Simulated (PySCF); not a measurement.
**³³S chemical shifts**

How the numbers were obtained: σ from GIAO-PBE0/pcSseg-1, structure optimised with GFN2-xTB, in PySCF 2.14.0 with density-fitted response routines (gas phase, relativity neglected, equivalent nuclei averaged, one conformer).

Shieldings were converted by a linear fit to measured shifts: ³³S: δ = 158.28 − 0.937σ (rms 33.3 ppm, 20 shifts vs sulfate, solution or neat liquid). Occasional misses reach two or three times the rms, and more in compound classes unlike the fitted ones.

Question: Give the ³³S shifts of `CO[Si@@H]1[SiH2][SiH2][SiH2]S[SiH2]1`, `CS[Si@@H]1[SiH2][SiH2][SiH2][Si@H]1O`, `CS[Si@H]1[SiH2][Si@H](O[SiH3])[SiH2]1`, `CS[Si@@H]1[SiH2][SiH2][Si@@H]1O[SiH3]`.

Answer: 
```json
{"compound": "CO[Si@@H]1[SiH2][SiH2][SiH2]S[SiH2]1", "environment": "sulfur bonded to 2 Si, in a 6-membered ring", "δ (ppm)": "-642"}
{"compound": "CS[Si@@H]1[SiH2][SiH2][SiH2][Si@H]1O", "environment": "sulfur bonded to C, Si", "δ (ppm)": "-534"}
{"compound": "CS[Si@H]1[SiH2][Si@H](O[SiH3])[SiH2]1", "environment": "sulfur bonded to C, Si", "δ (ppm)": "-492"}
{"compound": "CS[Si@@H]1[SiH2][SiH2][Si@@H]1O[SiH3]", "environment": "sulfur bonded to C, Si", "δ (ppm)": "-515"}
```

Question: Order these by ³³S shift, lowest first.
A. CS[Si]1(O)[SiH2][SiH2][SiH2][SiH2]1
B. CS[Si@@H]1[SiH2][SiH2][SiH2][Si@@H]1O
C. O=C[SiH2][Si@@H]([SiH3])[SiH2]S[SiH3]

Answer: C (-626 ppm, sulfur bonded to 2 Si), B (-539 ppm, sulfur bonded to C, Si), A (-477 ppm, sulfur bonded to C, Si).

Time and hardware: 7 timed runs behind this (PBE0/pcSseg-1 NMR shielding; inputs of 20 atoms) needed 1.7 to 2.5 min of wall time each (median 2.1 min), on one thread of Arm Neoverse N1. The hosts were shared with other jobs, which can slow a run.
